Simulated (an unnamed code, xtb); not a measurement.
# Relative energy of two isomers of C2H7ClSi3

Structure I: `C#C[SiH2][SiH2][SiH2]Cl`, a singlet. Structure II: `C#C[Si]([SiH3])([SiH3])Cl`, a singlet. Both are isolated molecules in the gas phase, relaxed with PBE0-D3(BJ)/def2-SVP, each in the lowest conformer that the search found.

Q: Estimate E(II) − E(I) at the level CCSD(T)/def2-SVP + ΔMP2/def2-TZVPP.

A: Too close to call at this level: CCSD(T)/def2-SVP + ΔMP2/def2-TZVPP gives E(II) − E(I) = −0.14 kJ/mol.

Level by level:

| level | geometry | E(II) − E(I) (kJ/mol) | departure from the last row (kJ/mol) | job, with rough time for the two |
| --- | --- | --- | --- | --- |
| PBE0-D3(BJ)/def2-SVP | PBE0-D3(BJ)/def2-SVP | +1.81 | +1.95 | optimisation, 75 s |
| HF/def2-SVP | PBE0-D3(BJ)/def2-SVP | +2.69 | +2.83 | part of the CCSD(T) run |
| MP2/def2-SVP | PBE0-D3(BJ)/def2-SVP | +0.93 | +1.07 | part of the CCSD(T) run |
| CCSD(T)/def2-SVP | PBE0-D3(BJ)/def2-SVP | +1.76 | +1.90 | single point |
| CCSD(T)/def2-SVP + ΔMP2/def2-TZVPP | PBE0-D3(BJ)/def2-SVP | −0.14 |  | single point, 50 s |

As drawn, both hold the same kinds of bond in the same numbers.

The largest departure from CCSD(T)/def2-SVP + ΔMP2/def2-TZVPP is that of HF/def2-SVP, 2.83 kJ/mol. A small imaginary or near-zero mode remains, so no thermal terms are given. Levels run at GFN2-xTB geometries aren't shown. The last row adds to CCSD(T) the change of the MP2 difference between the two basis sets, here −1.90 kJ/mol.

The correlated steps freeze 22 core orbitals. Run with the unnamed code, xtb 6.7.1; the last row on 2 threads of Intel(R) Xeon(R) 6975P-C (Granite Rapids) on a shared host.
